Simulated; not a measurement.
Ionisation ladder of protactinium, from Pa44+ to Pa65+. Each ion is in the ground configuration listed by NIST, and IE = E(next ion) - E(this ion). Method: Dirac Kohn-Sham, PBE, spin-unpolarised, spherical densities, finite nucleus; open shells fill j = l - 1/2 first; Fermi nuclear charge, rms radius 5.6995 fm; computed with a radial shooting solver on a logarithmic mesh with Libxc functionals.

species      configuration  IE, Delta-SCF (eV)  <r> HOMO (bohr)  IE, NIST (eV)       kind  error (eV)
Pa44+        [Kr] 4d10 4f1              2128.8            0.301           2130     theory        -1.2
Pa45+            [Kr] 4d10              2484.6            0.327           2483     theory        +1.6
Pa46+             [Kr] 4d9              2554.8            0.325           2550     theory        +4.8
Pa47+             [Kr] 4d8              2625.5            0.323           2620     theory        +5.5
Pa48+             [Kr] 4d7              2696.8            0.321           2696     theory        +0.8
Pa49+             [Kr] 4d6              2768.6            0.319           2766     theory        +2.6
Pa50+             [Kr] 4d5              2841.0            0.317           2837     theory        +4.0
Pa51+             [Kr] 4d4              2971.7            0.308           2968     theory        +3.7
Pa52+             [Kr] 4d3              3046.7            0.307           3040     theory        +6.7
Pa53+             [Kr] 4d2              3122.3            0.305           3119     theory        +3.3
Pa54+             [Kr] 4d1              3198.4            0.303           3193     theory        +5.4
Pa55+                 [Kr]              3493.8            0.315           3488     theory        +5.8
Pa56+    [Ar] 3d10 4s2 4p5              3567.0            0.314           3558     theory        +9.0
Pa57+    [Ar] 3d10 4s2 4p4              3640.5            0.313           3637     theory        +3.5
Pa58+    [Ar] 3d10 4s2 4p3              3714.1            0.311           3709     theory        +5.1
Pa59+    [Ar] 3d10 4s2 4p2              4092.7            0.286           4077     theory       +15.7
Pa60+    [Ar] 3d10 4s2 4p1              4173.0            0.285           4161     theory       +12.0
Pa61+        [Ar] 3d10 4s2              4392.5            0.289           4370     theory       +22.5
Pa62+        [Ar] 3d10 4s1              4471.9            0.288           4454  semi-emp.       +17.9
Pa63+            [Ar] 3d10              7184.1            0.137           7181     theory        +3.1
Pa64+             [Ar] 3d9              7352.7            0.137           7341     theory       +11.7
Pa65+             [Ar] 3d8              7522.8            0.136           7510     theory       +12.8

Reference values: NIST Atomic Spectra Database (exp. = measured, semi-emp. = semi-empirical, theory = theoretical value adopted there). The ionisation energy per charge of the ion left behind rises most, in proportion, at Pa63+ ([Ar] 3d10), from 70.982 to 112.25 eV. Spin polarisation and multiplet splitting are left out, so open shells lie too high by an amount that depends on their filling.

Beside tabulated values, note that spin-unpolarised runs miss the spin-polarisation part of the exchange energy of open shells.

Timing: 23 timed runs behind this needed 0.07 to 0.12 s of wall time each (median 0.1 s), on one thread (processor not recorded).
